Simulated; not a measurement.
The structure below was handed to an optimiser as a first guess. MoO2Cl2, start shape: square planar, trans Cl/O, Cl/O.

```xyz
5

Mo     0.1131     0.1131     0.0000
O      2.0437     0.1131     0.0000
O      0.1131     2.0437     0.0000
Cl    -2.3831     0.1131     0.0000
Cl     0.1131    -2.3831     0.0000
```
Charge 0, spin multiplicity 1.

The numbers are results of B3LYP (VWN5)/def2-TZVP with def2 ECPs, restricted, not measurements.

After 6 energy evaluations the energy has fallen by 2.59 eV and the intended bonds are there, in a shape that is four-coordinate with largest angles of 171° and 171°, trans Cl/O, Cl/O. The end point (C2v): saddle of order 2, 243i, 73i cm⁻¹. The lowest imaginary mode moves mainly O2, O3.
Displaced along the imaginary mode, the structure relaxes by a further 3.77 eV and now the bonds are those of the previous point, in a shape that is tetrahedral (now against before: Cl–Mo 2.26 against 2.40 Å; sorted bond angles differing by up to 62°). The end point (C2v): minimum.

Final geometry:
```xyz
5

Mo     0.0770     0.0770     0.0000
O      1.3019     0.2637    -1.1306
O      0.2637     1.3019     1.1306
Cl    -1.9313     0.2886    -1.0192
Cl     0.2886    -1.9313     1.0192
```

Bonds are judged by distance (1.2 times the sum of covalent radii, 1.32 for bridging hydrogen, 1.5 where pieces are held stiffly; atoms across a flat four-ring of two O, N, S or halogen bridges, and doubly bridged s-block atoms, are not joined).
